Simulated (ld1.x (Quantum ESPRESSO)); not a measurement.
Pseudopotential generation for Bi (Z = 83): PAW, LDA (PZ), non-relativistic.

Input for ld1.x (Quantum ESPRESSO) 7.5:

```
&input
   title='Bi', zed=83., rel=0, dft='PZ', iswitch=3,
   config='[Xe] 4f14 5d10 6s1.75 6p3.25',
   nld=3, rlderiv=2.65, eminld=-4.0, emaxld=5.0, deld=0.02
 /
 &inputp
   pseudotype=3, lpaw=.true., tm=.true., lloc=-1, rcloc=2.15,
   nlcc=.true., new_core_ps=.true., rcore=1.00,
   which_augfun='PSQ', rmatch_augfun=1.10,
   file_pseudopw='Bi.UPF', file_wfcaegen='ae.wfc', file_wfcncgen='nc.wfc', file_beta='beta', file_chi='chi', file_wfcusgen='us.wfc'
 /
6
6S  1  0   1.75   0.00  1.50  2.00  0.0
6S  1  0   0.00   0.10  1.50  2.00  0.0
6P  2  1   3.25   0.00  2.25  2.45  0.0
6P  2  1   0.00   3.50  2.25  2.45  0.0
5D  3  2  10.00   0.00  1.35  1.60  0.0
5D  3  2   0.00   2.25  1.35  1.60  0.0
 &test
   configts(1)='5d10 6s1.75 6p3.25'
 /
```

Command:

```bash
ld1.x < Bi.in > Bi.out
```

The program printed (shortened: banner, matrices, multipoles, cross overlaps and the repeated all-electron block are left out):

```
[... start of the log left out ...]
     s(5D/5D) =  1.000000  <r> =   1.2133  <r2> =    1.6992  r(max) =   1.0316
     s(6S/6S) =  1.000000  <r> =   2.4425  <r2> =    6.7521  r(max) =   2.1036
     s(6P/6P) =  1.000000  <r> =   3.0767  <r2> =   10.9078  r(max) =   2.5059

     ------------------------ End of All-electron run ------------------------

     --------------------- Generating PAW atomic setup --------------------

      Generating local potential from pseudized AE potential:
      Matching radius rcloc =   2.1500

      Local pseudo, rcloc= 2.130 Estimated cut-off energy=     5.51 Ry

      Computing core charge for nlcc:

       r > 1.01 : true rho core
      Core charge pseudized with two Bessel functions
      Integrated core pseudo-charge :  16.74
      Wfc-us  6S rcutus= 1.976  Estimated cut-off energy=    11.02 Ry
      Wfc-us  6S rcutus= 1.976  Estimated cut-off energy=    12.23 Ry
      Wfc-us  6P rcutus= 2.475  Estimated cut-off energy=    12.17 Ry
      Wfc-us  6P rcutus= 2.475  Estimated cut-off energy=    22.30 Ry
      Wfc-us  5D rcutus= 1.618  Estimated cut-off energy=    45.38 Ry
      Wfc-us  5D rcutus= 1.618  Estimated cut-off energy=    78.90 Ry

     Required augmentation: PSQ   radius:    1.100000

     Q pseudized with Bessel functions
     Expected ecutrho=     322.1003 due to l1=  2   l2=  2

 %%%%%%%%%%%%%%%%%%%%%%%%%%%%%%%%%%%%%%%%%%%%%%%%%%%%%%%%%%%%%%%%%%%%%%%%%%%%%%
     Error in routine new_paw_hamiltonian (1):
     negative rho
 %%%%%%%%%%%%%%%%%%%%%%%%%%%%%%%%%%%%%%%%%%%%%%%%%%%%%%%%%%%%%%%%%%%%%%%%%%%%%%

     stopping ...
```

The run stopped because the spherical valence density built from the smooth waves and the augmentation charge turned negative at some radius.

The run took about 0.11 s on one core of a shared server CPU.
